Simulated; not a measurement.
The numbers below are computed, except where a source is named.
Gd+, 63 electrons, occupied as [Xe] 4f7 5d1 6s1. Level of theory: Dirac Kohn-Sham, PBEsol, spin-unpolarised, spherical densities, finite nucleus; open shells fill j = l - 1/2 first; Fermi nuclear charge, rms radius 5.1569 fm (a radial shooting solver on a logarithmic mesh with Libxc functionals).

Normalised radial functions P(r) = r R(r) (large component), r in bohr:

```
   r/bohr * 4f5/2 (the largest magnitude, 1.09, reaches the edge; | marks zero)
 0.003727 *
 0.005091 *
 0.006955 *
 0.009502 *
  0.01298 *
  0.01773 *
  0.02423 *
   0.0331 *
  0.04522 *
  0.06177 |*
  0.08439 | *
   0.1153 |     *
   0.1575 |           *
   0.2152 |                      *
    0.294 |                                   *
   0.4016 |                                                *
   0.5487 |                                                      *
   0.7496 |                                                  *
    1.024 |                                       *
    1.399 |                         *
    1.911 |              *
    2.611 |      *
    3.567 |  *
    4.873 |*
    6.657 *
    9.095 *
    12.43 *
```

4f5/2: eigenvalue -15.217 eV, 0 radial nodes, <r> = 0.861 bohr, 90 % of the charge inside 1.48 bohr.

Time and hardware: the run behind this took 0.26 s on one thread of Arm Neoverse N1. The host was shared, so the time is rough.
